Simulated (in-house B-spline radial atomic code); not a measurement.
Ionisation energies with and without relativity, with size and susceptibility from the Dirac run. Dirac energy differences include first-order Breit, QED and recoil terms. NIST's values go from ground level to ground level; the uncertainty of those that are theory runs from under 0.1 % in few-electron ions to several per cent in heavy many-electron ones. Computed with a radial B-spline atomic code at the basis-set limit: non-relativistic Hartree-Fock and Dirac-Hartree-Fock, averages of the configuration (point nuclei without relativity, finite nuclei with it).

```tsv
ion	configuration	configuration after	ionisation non-relativistic (eV)	ionisation Dirac Breit and QED (eV)	tabulated value (eV)	tabulated kind	radius at density 0.001 (bohr)	diamagnetic susceptibility (10⁻⁶ cm³/mol)
Np4+	[Rn] 5f3	[Rn] 5f2	54.58	46.40	48	tabulated theory	3.401	-37.42
Pu4+	[Rn] 5f4	[Rn] 5f3	?	?	?	tabulated theory	?	?
Am4+	[Rn] 5f5	[Rn] 5f4	58.61	49.75	50	tabulated theory	3.326	-36.873
Cm4+	[Rn] 5f6	[Rn] 5f5	60.57	51.33	51	tabulated theory	3.29	-36.553
Bk4+	[Rn] 5f7	[Rn] 5f6	62.49	52.86	56	tabulated theory	3.255	-36.214
Cf4+	[Rn] 5f8	[Rn] 5f7	?	?	?	tabulated theory	?	?
Es4+	[Rn] 5f9	[Rn] 5f8	66.26	55.80	54.1	tabulated theory	3.19	-35.5
```

(1) Fill in the row of Pu4+.

(2) Fill in the row of Cf4+.

## Answers

(1) ionisation non-relativistic (eV): 56.62; ionisation Dirac Breit and QED (eV): 48.11; tabulated value (eV): 49; radius at density 0.001 (bohr): 3.363; diamagnetic susceptibility (10⁻⁶ cm³/mol): -37.166.

(2) ionisation non-relativistic (eV): 64.39; ionisation Dirac Breit and QED (eV): 54.35; tabulated value (eV): 51.9; radius at density 0.001 (bohr): 3.222; diamagnetic susceptibility (10⁻⁶ cm³/mol): -35.861.

Cost: 28 timed runs behind this needed 0.1 to 2.2 s of wall time each (median 0.67 s), on one thread (processor not recorded).
